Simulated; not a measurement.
`C[SiH](N)O[SiH3]` + `C=C` → `C=C[SiH](C)O[SiH3]` + NH₃  (formal exchange of groups at the Si–N bond)

Gas-phase electronic energies from the program, PBE0-D4/def2-TZVP geometries. CCSD(T)/CBS adds triple-zeta CCSD(T) − MP2 to the extrapolated MP2 energy (def2 sets, frozen cores). This one scheme is used for every species. Functionals use def2-TZVPP. Each species was taken in one conformer, which may not be the lowest.

```json
{"level": "ωB97M-V", "ΔE (kJ/mol)": "61.4"}
{"level": "SCS-MP2/def2-TZVPP", "ΔE (kJ/mol)": "61.0"}
```

**Question.** What does CCSD(T)/CBS give? (An estimate is asked.)

**Answer.** The program gave: +58.8 kJ/mol. The listed levels differ from it by 2.6, 2.2 kJ/mol.

Largest T1 diagnostic among the species: 0.011.

The D4 term adds −5.6 kJ/mol with B3LYP and −3.5 kJ/mol with PBE0; it sums over pairs of atoms, weighted by their polarisabilities, and B3LYP, whose exchange is more repulsive, gets the larger term. In def2-TZVPP, CCSD(T) changes the Hartree–Fock value by −12.3 kJ/mol (the triples alone add −2.2 kJ/mol) and MP2 changes it by −12.1 kJ/mol.

B3LYP here is the variant with VWN-RPA as its local correlation; programs differ in this.

CCSD(T)/CBS has its own doubt, a few kJ/mol and more with outer-core shells, so smaller differences from it don't rank the levels.

Wall-clock times of runs on species here: PBE0-D4/def2-TZVP relaxation (4 runs), 2.4 s to 1.8 min each. They ran on 2 to 3 threads of AMD EPYC 7R13 (where recorded), plus one NVIDIA H100 GPU for 2 of the runs. Some shared hosts and GPUs; development build.
